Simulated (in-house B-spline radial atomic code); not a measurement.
Configurations of the protactinium ion Pa²⁺, with energies counted from [Rn] 5f2 6d1. All numbers are computed (Dirac-Hartree-Fock, average of configuration; Fermi nucleus of rms radius 5.69952 fm) with an all-electron radial atomic-structure program (B-spline basis), not measured. Energies include first-order Breit, QED and recoil terms.

Occupations are held fixed; configurations that lie above the ionisation limit could autoionise.

```json
{"configuration": "[Rn] 5f1 6d1 10s1", "E - E(ref) (eV)": "14.702", "highest orbital": "10s1/2", "its <r> (bohr)": "16.38"}
{"configuration": "[Rn] 5f2 9g1", "E - E(ref) (eV)": "15.404", "highest orbital": "9g7/2", "its <r> (bohr)": "37.04"}
{"configuration": "[Rn] 5f1 6d1 9g1", "E - E(ref) (eV)": "16.943", "highest orbital": "9g7/2", "its <r> (bohr)": "36.97"}
{"configuration": "[Xe] 4f14 5d10 5f2 6s2 6p5 6d1 8g1", "E - E(ref) (eV)": "38.411", "highest orbital": "8g7/2", "its <r> (bohr)": "28.49"}
```

(1) Order these further configurations by energy, lowest first.
A. [Rn] 5f2 7g1
B. [Rn] 5f2 10p1
C. [Rn] 5f1 6d2
D. [Xe] 4f14 5d10 5f2 6s2 6p5 6d1 8s1
E. [Rn] 5f2 9p1

Results:

(1) C (0.44424 eV), E (12.28 eV), B (13.679 eV), A (14.415 eV), D (31.328 eV).

Timing: 10 timed runs behind this took 2.2 to 8.2 s of wall time each (median 3.5 s), on one thread (processor not recorded).
